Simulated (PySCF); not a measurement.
Species: `C=CO/C([SiH3])=C/C`. The columns A, B, C and D hold Mulliken, IAO, Hirshfeld and ESP-fitted charges (e) of one PBE0/pcSseg-1 density (PySCF), in a shuffled order. Coordinates in Å (GFN2-xTB); the density's dipole moment is (-1.00, -0.25, 1.18) D.

```tsv
atom	x	y	z	A	B	C	D
C1	3.249	-0.712	0.164	-0.222	-0.382	-0.140	-0.624
C2	2.013	-0.281	0.363	+0.074	+0.056	+0.026	+0.117
O3	1.196	0.054	-0.666	-0.445	-0.296	-0.089	-0.162
C4	-0.167	0.144	-0.468	-0.064	-0.088	-0.028	-0.070
Si5	-0.888	1.343	-1.745	+0.499	+0.596	+0.308	+0.414
C6	-0.816	-0.546	0.467	-0.267	-0.192	-0.068	-0.114
C7	-2.284	-0.461	0.707	-0.220	-0.414	-0.112	-0.366
H8	3.903	-0.910	0.991	+0.122	+0.160	+0.048	+0.225
H9	3.632	-0.864	-0.828	+0.123	+0.160	+0.045	+0.235
H10	1.608	-0.126	1.359	+0.111	+0.138	+0.046	+0.113
H11	0.182	1.673	-2.680	-0.062	-0.097	-0.068	-0.087
H12	-1.358	2.551	-1.056	-0.072	-0.116	-0.075	-0.095
H13	-2.017	0.722	-2.444	-0.081	-0.118	-0.074	-0.094
H14	-0.284	-1.236	1.114	+0.120	+0.145	+0.042	+0.139
H15	-2.750	0.253	0.034	+0.124	+0.141	+0.043	+0.112
H16	-2.746	-1.438	0.563	+0.131	+0.154	+0.049	+0.132
H17	-2.480	-0.154	1.735	+0.129	+0.153	+0.048	+0.126
```

Problem. Which column most likely holds the ESP-fitted charges?

Solution. D. Σ q r misses the density's dipole by 0.05 D (D), 0.85 D (C), 0.93 D (B), 1.72 D (A). Charges fitted to the outside potential are the only set here that is tied to the molecule's multipoles.

Problem. And the Hirshfeld charges?

Solution. C. The mean sizes are 0.077 e (C), 0.168 e (A), 0.190 e (D), 0.200 e (B), and Hirshfeld charges are commonly the smallest of these schemes.

As computed, A = Mulliken, B = IAO, C = Hirshfeld, D = ESP-fitted. Hydrogens on carbon: Mulliken +0.11 to +0.13, IAO +0.14 to +0.16, Hirshfeld +0.04 to +0.05, ESP-fitted +0.11 to +0.23 e.

The Mulliken scheme gives each basis function's population to the atom it is centred on and halves the overlap population of two atoms between them. The ESP scheme fits charges at the nuclei, held to the total charge, to the electrostatic potential on points at 1.4 to 2.0 times the van der Waals radii.

Geometry: GFN2-xTB, one conformer, isolated molecule.

Shape of the structure used: `[CH2:1]=[CH:2][O:3]/[C:4]([SiH3:5])=[CH:6]/[CH3:7]`: C1–C2–O3–C4 162°, C2–O3–C4–Si5 154°.

Time and hardware: the PBE0/pcSseg-1 NMR shielding run behind this (17 atoms in its input) took 24 s (wall time) on one thread of Arm Neoverse V1, with a peak memory of 0.8 GiB. The host was shared with other jobs, which can slow a run.
